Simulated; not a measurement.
The same group exchange along the group F, Cl, Br.

Calculated with an electronic-structure code (gas phase, PBE0-D4/def2-TZVP geometries, no zero-point term in ΔE). CBS: MP2 limit from def2 TZ/QZ plus the TZ coupled-cluster correction, frozen cores. Double bonds are as drawn, so ΔE can hold a change between cis and trans. DFT in def2-TZVPP. For Br outer-core shells are correlated without core-valence functions, which leaves a few kJ/mol of doubt a bond. Scalar relativity is left out up to krypton. Each species was taken in one conformer, which may not be the lowest. Close contacts that the SMILES don't draw, and that count in the energies: Cl···B 2.13 Å in `BC(C)Cl`; Br···B 2.28 Å in `BC(C)Br`.

```csv
reaction,CCSD(T)/CBS(def2) (kJ/mol)
`BC(F)[SiH3]` + `C/N=C(\C)O` → `C/C(O)=N\[SiH3]` + `BC(C)F`,-91
`BC([SiH3])Cl` + `C/N=C(\C)O` → `C/C(O)=N\[SiH3]` + `BC(C)Cl`,?
`BC([SiH3])Br` + `C/N=C(\C)O` → `C/C(O)=N\[SiH3]` + `BC(C)Br`,-96
```

**Question.** Fill in the missing values. (An estimate is asked.)

**Answer.** Computed: `BC([SiH3])Cl` + `C/N=C(\C)O` → `C/C(O)=N\[SiH3]` + `BC(C)Cl`: -90.6 kJ/mol.

Largest T1 diagnostic: 0.013, for `C/C(O)=N\[SiH3]`.

Wall-clock times of runs on species here (10 to 12 atoms): PBE0-D4/def2-TZVPP single point (8 runs), 1.6 to 7.5 s each; PBE0-D4/def2-TZVP vibrational analysis (5 runs), 99 s to 4.4 min each. They ran on 2 to 4 threads of various Arm Neoverse and Intel Xeon processors. The hosts were shared, and the program was a development build.
